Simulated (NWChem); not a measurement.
```csv
,SMILES,formula,geometry optimised at
A,C=CI,C2H3I,PBE0/def2-SVP
B,[F][In]([F])[SH],InHSF2,PBE0/def2-SVP
C,[F][Al]([F])[SH],AlHSF2,PBE0/def2-SVP
D,N[Si]F,"SiNH2F, singlet",PBE0/def2-SVP
```

### Question
Rank by vertical ionisation energy (ΔSCF), lowest first, as NWChem gives it at PBE/def2-SVP; def2 core potentials past Kr. Flexible species stand in one conformer each, which need not be the lowest.

### Answer
A (9.08 eV), D (9.43 eV), B (10.51 eV), C (10.73 eV)
